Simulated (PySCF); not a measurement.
These are PBE-D3(BJ)/def2-TZVP // PBE-D3(BJ)/def2-SVP run with PySCF values and carry that method's errors. All species are isolated molecules in the gas phase. One relaxed conformer stands for a flexible species; it need not be the lowest. Excitations are Tamm–Dancoff values on a coarser integration grid. The basis has no diffuse functions, so Rydberg states are missing or too high.

Reference species (SMILES): `Bc1cc(B)c2ccccc2n1` (neutral, multiplicity 1).

The HOMO is -6.03 eV and the HOMO–LUMO gap is 2.15 eV. The S1–T1 gap (TDA) is 0.44 eV. The S1 oscillator strength comes out as 0.001.

After one change: the HOMO falls by 0.06 eV; the HOMO–LUMO gap rises by 0.35 eV; the S1–T1 gap (TDA) drops by 0.34 eV; the S1 oscillator strength stays essentially unchanged.

Problem. Which change was made? The new species is one of these.
(A) `Bc1ccc(B)c2ncccc12`
(B) `Bc1ccc2c(B)ccnc2c1`
(C) `Bc1cc(B)c2ncccc2c1`
(D) `Bc1ccc2cccc(B)c2n1`

Solution. C, `Bc1cc(B)c2ncccc2c1`
